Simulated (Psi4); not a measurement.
GaO (SMILES [O]=[Ga]), doublet, geometry from GFN2-xTB (such geometries of metal compounds can be far from the true shape).

The Psi4 input:
```
memory 2 GB

molecule {
0 2
  Ga   -0.00000000   -0.00000000   -0.33770072
  O     0.00000000    0.00000000    1.30859028
}

set basis def2-svp
set reference uks

energy('blyp')
print_variables()
```

Task: What does this run give for the number of basis functions, <S^2>, nuclear repulsion energy, total energy, dipole moment?

Result: 
```
Item                              Result
-------------------------  -------------
number of basis functions             46
<S^2>                              0.753
nuclear repulsion energy      79.7161 Eh
total energy               -1999.7932 Eh
dipole moment                     2.92 D
```

These values belong to the state on which the SCF converged, which isn't shown to be the lowest.
